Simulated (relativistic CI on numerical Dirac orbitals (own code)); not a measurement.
Method of calculation: Dirac-Coulomb-Breit CI, orbitals from a KLI potential per configuration, QED by a radiative potential, unscaled Slater integrals (own radial code, finite nucleus).

The strongest absorption lines from the ground level of an ion, among the configurations computed and to levels below about 28600 eV (vacuum wavelength in nm, gf): 0.04374 (0.071), 0.04474 (0.062), 0.05550 (0.22), 0.05895 (0.00014), 0.05957 (0.27), 0.22503 (0.43), 3.8178 (0.0071).

(1) Which ion is it?
A. Ra LXXXV
B. Cn CIX
C. Cm XCI
D. Cm XCIII

Results:

(1) D. Cm XCIII has 4 electrons and the ground level 2s2 1S_0; the strongest line goes to 2s.2p 1P°_1. The pattern of lines fixes the number of electrons, and along that sequence the line energies rise steadily with the charge (about as its square where n changes within one kind of shell, about linearly where n is kept but much faster in heavy ions where fine structure, which grows about as Z⁴, sets the gap, and irregularly where shells cross), which fixes Z. Configurations outside the model, such as inner-shell arrays, can give stronger lines. At this charge energies of transitions that change n are usually good to better than 1 %, and those within a shell (Δn = 0) to a few per cent.

LS names give the leading component of a level, which can be under half, so a name can repeat, a term be missing and a line seem to break the LS rules.

The run behind this took 0.91 s of wall time on one thread (processor not recorded).
